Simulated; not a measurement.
def2 core potentials replace the inner electrons of Sn.

# Ge11Sn3H20 nanodot, form with Sn on one chosen set of sites (charge 0, multiplicity 1)

Calculation: PBE0-D3(BJ)/def2-SVP // PBE-D3(BJ)/def2-SVP run with an electronic-structure code.

The HOMO comes out as -6.94 eV, the dipole moment comes out as 0.11 D and the LUMO is -1.08 eV. The HOMO–LUMO gap comes out as 5.85 eV, the vertical ionisation energy (Delta-SCF) is 8.02 eV and the total energy comes out as -23496.5991 Ha.

Bond lengths (Å): Sn1–Ge2 2.637, Sn1–Ge3 2.639, Sn1–Ge7 2.638, Sn1–H15 1.740, Ge2–Sn4 2.637, Ge2–Ge11 2.451, Ge2–H16 1.563, Ge3–Ge5 2.455, Ge3–Ge12 2.452, Ge3–H17 1.563, Sn4–Ge6 2.639, Sn4–Ge9 2.638, Sn4–H18 1.740, Ge5–Ge6 2.455, Ge5–Sn10 2.638, Ge5–H19 1.564, Ge6–Ge14 2.452, Ge6–H20 1.563, Ge7–Ge8 2.451, Ge7–H21 1.558, Ge7–H22 1.558, Ge8–Ge9 2.451, Ge8–Sn10 2.637, Ge8–H23 1.563, Ge9–H24 1.558, Ge9–H25 1.558, Sn10–H26 1.736, Sn10–H27 1.736, Ge11–Ge13 2.451, Ge11–H28 1.558, Ge11–H29 1.558, Ge12–Ge13 2.450, Ge12–H30 1.558, Ge12–H31 1.558, Ge13–Ge14 2.450, Ge13–H32 1.562, Ge14–H33 1.558, Ge14–H34 1.558. Bond angles (°): Ge2–Sn1–Ge3 105.9, Ge2–Sn1–Ge7 109.6, Ge2–Sn1–H15 110.6, Ge3–Sn1–Ge7 110.7, Ge3–Sn1–H15 109.5, Ge7–Sn1–H15 110.5, Sn1–Ge2–Sn4 106.9, Sn1–Ge2–Ge11 110.2, Sn1–Ge2–H16 109.9, Sn4–Ge2–Ge11 110.2, Sn4–Ge2–H16 109.9, Ge11–Ge2–H16 109.7, Sn1–Ge3–Ge5 110.2, Sn1–Ge3–Ge12 109.3, Sn1–Ge3–H17 109.5, Ge5–Ge3–Ge12 110.0, Ge5–Ge3–H17 108.2, Ge12–Ge3–H17 109.6, Ge2–Sn4–Ge6 105.9, Ge2–Sn4–Ge9 109.6, Ge2–Sn4–H18 110.6, Ge6–Sn4–Ge9 110.7, Ge6–Sn4–H18 109.5, Ge9–Sn4–H18 110.5, Ge3–Ge5–Ge6 110.2, Ge3–Ge5–Sn10 110.1, Ge3–Ge5–H19 108.4, Ge6–Ge5–Sn10 110.1, Ge6–Ge5–H19 108.4, Sn10–Ge5–H19 109.6, Sn4–Ge6–Ge5 110.2, Sn4–Ge6–Ge14 109.3, Sn4–Ge6–H20 109.5, Ge5–Ge6–Ge14 110.0, Ge5–Ge6–H20 108.2, Ge14–Ge6–H20 109.6, Sn1–Ge7–Ge8 110.5, Sn1–Ge7–H21 109.7, Sn1–Ge7–H22 110.0, Ge8–Ge7–H21 109.1, Ge8–Ge7–H22 109.9, H21–Ge7–H22 107.6, Ge7–Ge8–Ge9 110.3, Ge7–Ge8–Sn10 109.9, Ge7–Ge8–H23 108.8, Ge9–Ge8–Sn10 109.9, Ge9–Ge8–H23 108.8, Sn10–Ge8–H23 109.2, Sn4–Ge9–Ge8 110.5, Sn4–Ge9–H24 109.7, Sn4–Ge9–H25 110.0, Ge8–Ge9–H24 109.1, Ge8–Ge9–H25 109.9, H24–Ge9–H25 107.6, Ge5–Sn10–Ge8 108.7, Ge5–Sn10–H26 110.4, Ge5–Sn10–H27 110.4, Ge8–Sn10–H26 109.7, Ge8–Sn10–H27 109.7, H26–Sn10–H27 107.9, Ge2–Ge11–Ge13 110.8, Ge2–Ge11–H28 109.8, Ge2–Ge11–H29 109.8, Ge13–Ge11–H28 109.3, Ge13–Ge11–H29 109.3, H28–Ge11–H29 107.7, Ge3–Ge12–Ge13 109.9, Ge3–Ge12–H30 109.9, Ge3–Ge12–H31 110.0, Ge13–Ge12–H30 110.0, Ge13–Ge12–H31 109.1, H30–Ge12–H31 107.9, Ge11–Ge13–Ge12 111.1, Ge11–Ge13–Ge14 111.1, Ge11–Ge13–H32 108.3, Ge12–Ge13–Ge14 109.0, Ge12–Ge13–H32 108.7, Ge14–Ge13–H32 108.7, Ge6–Ge14–Ge13 109.9, Ge6–Ge14–H33 109.9, Ge6–Ge14–H34 110.0, Ge13–Ge14–H33 110.0, Ge13–Ge14–H34 109.1, H33–Ge14–H34 107.9.
Charge 0, spin multiplicity 1.
